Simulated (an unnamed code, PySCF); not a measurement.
Species: CaCl₂, charge 0, multiplicity 1. SMILES: [Cl][Ca][Cl]
Structure (B3LYP-D3(BJ)/def2-TZVP (unnamed code) minimum search):
```
Ca
Cl 1 2.4696
Cl 1 2.4696 2 180.00
```

Wanted: atomisation energy, in kcal/mol. Conventions: no spin-orbit coupling; atomisation electronic, to ground-state atoms; six Cartesian d functions in 6-31G* and its kin unless marked 5d; no dispersion term unless named; non-relativistic; UHF or UKS for open shells. Ab initio and DFT rows: single points at B3LYP-D3(BJ) geometries (unnamed code).

| species | coefficient | E at B3LYP/6-31G* (unnamed code), Eh | E at M06-2X/def2-TZVPD (PySCF), Eh |
|---|---|---|---|
| [Cl][Ca][Cl] | -1 | -1598.14176 | -1598.16034 |
| Ca atom | +1 | -677.53896 | -677.55905 |
| Cl atom | +2 | -460.13624 | -460.13314 |

 1 Eh = 627.5095 kcal/mol.

**Question.** Work the quantity out at each level.

**Answer.** 
- B3LYP/6-31G*: the sum of coefficient times E is 0.33032 Eh, or 207.28 kcal/mol. Result: 207.3 kcal/mol.
- M06-2X/def2-TZVPD: the sum of coefficient times E is 0.33501 Eh, or 210.22 kcal/mol. Result: 210.2 kcal/mol.
